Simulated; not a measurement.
Results of a calculation; reference values are marked as such.
Species: the rhodium ion Rh44+. Configuration: 2p1 (not the ground configuration). Level of theory: scalar-relativistic Kohn-Sham, LDA (Slater exchange, Perdew-Wang correlation), spin-polarised, spherical densities, finite nucleus; open shells are filled with parallel spins first (spin-orbit coupling, left out, can overturn this in heavy ions); Fermi nuclear charge, rms radius 4.4945 fm (a radial shooting solver on a logarithmic mesh with Libxc functionals).

Normalised radial functions P(r) = r R(r), r in bohr:

r          1s up    3p up
0.001237  0.8376   0.0037
0.001535  1.0135   0.0055
0.00189   1.2140   0.0080
0.002346  1.4586   0.0117
0.002888  1.7325   0.0170
0.003585  2.0591   0.0250
0.004449  2.4290   0.0367
0.005477  2.8226   0.0530
0.006798  3.2619   0.0775
0.00837   3.6991   0.1111
0.01039   4.1428   0.1602
0.01279   4.5260   0.2259
0.01587   4.8318   0.3186
0.01954   4.9862   0.4364
0.02426   4.9473   0.5918
0.02986   4.6794   0.7718
0.03706   4.1516   0.9790
0.04563   3.4373   1.1724
0.05664   2.5704   1.3179
0.07029   1.7060   1.3334
0.08654   1.0000   1.1440
0.1074    0.4799   0.6683
0.1322    0.1913  -0.0558
0.1641    0.0559  -0.9585
0.2021    0.0124  -1.7296
0.2508    0.0017  -2.1325
0.3088    0.0002  -1.9883
0.3832    0.0000  -1.4089
0.4718    0.0000  -0.7586
0.5856    0.0000  -0.2816
0.721     0.0000  -0.0726
0.8948    0.0000  -0.0107

1s up (empty): eigenvalue -28202 eV, 0 radial nodes, <r> = 0.0321 bohr, 90 % of the charge inside 0.0575 bohr. 3p up (empty): eigenvalue -3028.7 eV, 1 radial node at r = 0.130 bohr, <r> = 0.274 bohr, 90 % of the charge inside 0.404 bohr.

The calculation behind this needed 0.03 s of wall time on one thread (processor not recorded).
